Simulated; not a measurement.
`[OH][Zn-]1[O]C(C(F)(F)F)=CC(C(F)(F)F)=[O+]1` + `C[BH][Al]([CH3])[F]` → `C[BH][Zn][OH]` + `[CH3][Al-]1([F])[O]C(C(F)(F)F)=CC(C(F)(F)F)=[O+]1`  (redistribution)

Gas-phase electronic energies from the program, PBE0-D4/def2-TZVP geometries. CCSD(T)/CBS is the MP2 limit (def2-TZVPP, def2-QZVPP) plus CCSD(T) − MP2 in def2-TZVPP, frozen cores. DFT in def2-TZVPP. Scalar relativity is left out up to krypton. One conformer a species, not always the lowest.

```
         level  ΔE (kcal/mol)
      PBE-QIDH          -38.9
        revPBE          -39.2
       LC-ωPBE          -39.2
MP2/def2-QZVPP          -40.2
```

**Question.** What does CCSD(T)/CBS give? (Estimate.)

**Answer.** Computed: -37.5 kcal/mol. The listed levels differ from it by -1.4, -1.7, -1.7, -2.7 kcal/mol.

Largest T1 diagnostic among the species: 0.016.

From r2SCAN to r2SCAN0 (25 % exact exchange), in def2-TZVPP and without D4, ΔE moves by +1.3 kcal/mol. The D4 term adds −1.0 kcal/mol with B3LYP and −0.6 kcal/mol with PBE0; it sums over pairs of atoms, weighted by their polarisabilities, and B3LYP, whose exchange is more repulsive, gets the larger term. Leaving LDA and LC-ωPBE aside and taking each functional with its dispersion term where it has one, the values, not all of them listed here, spread over 3.7 kcal/mol, from B97M-V to PBE-QIDH. LDA lies −2.7 kcal/mol from PBE without D4.

B3LYP here is the variant with VWN-RPA as its local correlation; programs differ in this.

CCSD(T)/CBS has its own doubt, a few kJ/mol, so smaller differences from it don't rank the levels.

Wall times of runs on species here (9 to 20 atoms): LC-wPBE/def2-TZVPP single point (4 runs), 1.5 to 3.6 s each on 4 to 11 threads, plus one NVIDIA H100 GPU for 2 of the runs; CCSD(T)/def2-TZVPP single point (2 runs), 1.9 to 2.5 min each on 4 to 11 threads, plus one NVIDIA H100 GPU for one of the runs. They ran on various AMD EPYC and Intel Xeon processors. The hosts were shared, so the times are rough. The program was a development build.
